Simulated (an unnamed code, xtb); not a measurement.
**C3H6B2O3: which of two isomers lies lower**

Structure a is `BC1(B)COC(=O)O1`, a singlet and structure b is `B[C@@H]1OC(=O)O[C@H]1B`, a singlet. Both are isolated molecules in the gas phase, relaxed with B3LYP/def2-SVP; the shapes shown needn't be the lowest conformers.

a (Å):

```
atom    x (Å)    y (Å)    z (Å)
   C  -0.7235   0.7384   0.8813
   C  -0.5933   1.6253  -0.4169
   C   1.4346   1.5217   0.6528
   B  -1.6029   1.3762   2.0070
   B  -1.3648  -0.6075   0.3936
   O   0.6835   2.2144  -0.2565
   O   2.5858   1.7286   0.8635
   O   0.6745   0.5879   1.2581
   H  -1.2002   1.4346   3.1380
   H  -2.7067   1.7669   1.7233
   H  -0.7051  -1.6113   0.3683
   H  -2.5012  -0.5976  -0.0030
   H  -0.6040   1.0417  -1.3562
   H  -1.3631   2.4052  -0.4841
```

b (Å):

| atom | x (Å) | y (Å) | z (Å) |
| --- | --- | --- | --- |
| C | -0.3422 | 1.0208 | 1.4149 |
| C | -1.0794 | 2.9170 | 0.3193 |
| C | -0.7489 | 0.6699 | -0.1058 |
| B | -1.3844 | 0.0966 | 2.1018 |
| B | 0.6549 | 0.1905 | -0.5657 |
| O | -0.5593 | 2.4230 | 1.4736 |
| O | -1.3720 | 4.0521 | 0.1356 |
| O | -1.2152 | 1.9195 | -0.5936 |
| H | -2.4626 | 0.5375 | 2.3988 |
| H | -1.1274 | -1.0752 | 2.2009 |
| H | 0.7259 | 0.8160 | 1.6237 |
| H | -1.5746 | -0.0659 | -0.1623 |
| H | 1.4166 | 0.9772 | -1.0617 |
| H | 0.9896 | -0.9332 | -0.2932 |

Q: Which of the two would you expect CCSD(T)/def2-SVP + ΔMP2/def2-TZVPP electronic energies to favour?

A: Too close to call at this level: CCSD(T)/def2-SVP + ΔMP2/def2-TZVPP gives E(b) − E(a) = +0.93 kcal/mol.

The same difference at several levels:

```
                             level        geometry  E(b) − E(a) (kcal/mol)  departure from the last row (kcal/mol)  job, with rough time for the two
                          GFN2-xTB        GFN2-xTB                     −0.23                                   −1.17                      optimisation
                         HF/STO-3G        GFN2-xTB                     +8.05                                   +7.12               single point, 2.1 s
                r2SCAN-D4/def2-SVP        GFN2-xTB                     −1.85                                   −2.78                single point, 11 s
                    B3LYP/def2-SVP  B3LYP/def2-SVP                     +0.81                                   −0.12             optimisation, 5.1 min
                       HF/def2-SVP  B3LYP/def2-SVP                     +3.58                                   +2.65           part of the CCSD(T) run
                      MP2/def2-SVP  B3LYP/def2-SVP                     +1.17                                   +0.24           part of the CCSD(T) run
                  CCSD(T)/def2-SVP  B3LYP/def2-SVP                     +1.46                                   +0.53                      single point
CCSD(T)/def2-SVP + ΔMP2/def2-TZVPP  B3LYP/def2-SVP                     +0.93                                                       single point, 4 min
```

As drawn, both hold the same kinds of bond in the same numbers.

The largest departure from CCSD(T)/def2-SVP + ΔMP2/def2-TZVPP is that of HF/STO-3G, 7.12 kcal/mol. The last row adds to CCSD(T) the change of the MP2 difference between the two basis sets, here −0.53 kcal/mol.

With thermal terms from frequencies at re-optimised GFN2-xTB minima (ideal gas, soft modes damped towards free rotors, one conformer each, 298.15 K, 1 atm): on the last row, ΔE + ΔZPE = +1.11, ΔH = +0.83, ΔG = +1.73 kcal/mol.

The correlated steps freeze 8 core orbitals. Mirror images aren't counted in ΔG. Codes used: unnamed code, xtb 6.7.1; the last row on 2 threads of Intel(R) Xeon(R) Processor @ 2.50GHz (Skylake/Cascade Lake) on a shared host.
